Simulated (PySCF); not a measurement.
Some computed properties have been withheld. Give your best values.

Cu(AsH3)Ph, C6H8AsCu (singlet state).
Structure used (PBE0-D3(BJ)/def2-SVP), in Å, numbered top down from 1:
```
atom  x, y, z in Å
Cu1   -0.0002   -0.0631    1.7425
As2   -0.0309   -0.0720    4.0641
H3    -1.0923   -0.8432    4.8150
H4    -0.1882    1.2313    4.8137
H5     1.1565   -0.5887    4.8444
C6     0.0085   -0.0173   -0.1664
C7    -1.1821   -0.0840   -0.9159
C8    -1.1874   -0.0474   -2.3116
C9     0.0128    0.0589   -3.0129
C10    1.2109    0.1274   -2.3033
C11    1.2011    0.0895   -0.9076
H12   -2.1468   -0.1676   -0.4035
H13   -2.1348   -0.1016   -2.8565
H14    0.0143    0.0880   -4.1059
H15    2.1601    0.2105   -2.8414
H16    2.1642    0.1454   -0.3885
```

```tsv
property	level	value
rotational constants A, B, C	PBE0-D3(BJ)/def2-SVP	5.438, 0.368, 0.346 GHz
dipole moment	B3LYP/def2-SVPD	6.22 D
HOMO energy	B3LYP/def2-SVPD	?
LUMO energy	B3LYP/def2-SVPD	-1.15 eV
lowest singlet excitation	TDDFT B3LYP/def2-SVPD	?
strongest line among the 15 lowest singlet transitions	TDDFT B3LYP/def2-SVPD	S5 at 4.35 eV (285 nm, f = 0.237)
lowest triplet excitation (Tamm–Dancoff)	TDA B3LYP/def2-SVPD	3.54 eV
static isotropic polarisability	B3LYP/def2-SVPD	?
electronic spatial extent ⟨r²⟩ about the centre of nuclear charge	B3LYP/def2-SVPD	?
13C chemical shifts (computed TMS as zero) by class	GIAO B3LYP/pcSseg-1 (pcSseg-2 on Cu)	165.3 (C6), 145.6 (C7/C11), 132.5 (C8/C10), 131.5 (C9) ppm
1H chemical shifts (computed TMS as zero) by class	GIAO B3LYP/pcSseg-1 (pcSseg-2 on Cu)	?
largest of the computed one-bond spin–spin couplings (means over like bonds)	PBE/pcJ-1 (pcSseg-1 on As, pcSseg-1 on Cu), spin–dipole term left out	13C–1H +150.6 (C9–H14), 13C–1H +149.7 (C7–H12 and 1 like it), 13C–1H +149.0 (C8–H13 and 1 like it), 13C–13C +54.6 (C8–C9 and 1 like it), 13C–13C +51.7 (C7–C8 and 1 like it), 13C–13C +42.7 (C6–C7 and 1 like it) Hz
```

The electronic properties come from PySCF, for the isolated species, density fitting. Relativistic effects, spin–orbit coupling among them, are left out although an element past zinc is present. Atoms bound to As lack the heavy atom's spin–orbit term in their shielding, so their NMR values are less reliable.

Q: What is the static isotropic polarisability?

A: 135.1 au.

Q: Give the HOMO energy.

A: -5.87 eV.

Q: The lowest singlet excitation?

A: 3.85 eV (322 nm, f = 0.012).

Q: The 1H chemical shifts (computed TMS as zero) by class?

A: 7.45 (H12/H16), 7.03 (H14), 7.01 (H13/H15), 3.50 (H3/H4/H5) ppm.

Q: What is the electronic spatial extent ⟨r²⟩ about the centre of nuclear charge?

A: 2868 bohr².

The polarisability is 20.02 Å³ as a volume (1 au = 0.148185 Å³), or 1.27 au for each of the 106 electrons. The rotational constants make it an asymmetric top with κ = (2B − A − C)/(A − C) = -0.99, nearer the prolate limit (−1). No computed singlet falls in the visible range (750 to 380 nm, 1.65 to 3.26 eV); S1 lies 0.59 eV above its blue end. With B = h/(8π²I), that is 505.379 GHz u Å² over I, the principal moments of inertia are 92.9, 1372.4 and 1460.1 u Å² (most abundant isotopes); the inertial defect Ic − Ia − Ib is -5.2 u Å² (zero for a rigid planar frame, negative otherwise). The principal polarisabilities are 85.9, 121.0 and 198.5 au; their mean is the isotropic value. The 15 singlets span 3.85 to 5.19 eV, and their oscillator strengths add up to 0.27.

Run times: 4 timed runs behind this (inputs of 16 atoms) took 68 s to 4.3 min of wall time each, on one thread of Arm Neoverse V1. Among them: B3LYP/pcSseg-1 Cu:pcSseg-2 NMR shielding, 68 s; TDDFT B3LYP/def2-SVPD, 2 min; PBE0-D3(BJ)/def2-SVP geometry optimisation, 4.3 min. The times give a sense of scale, and aren't a controlled comparison. The hosts were shared with other jobs.
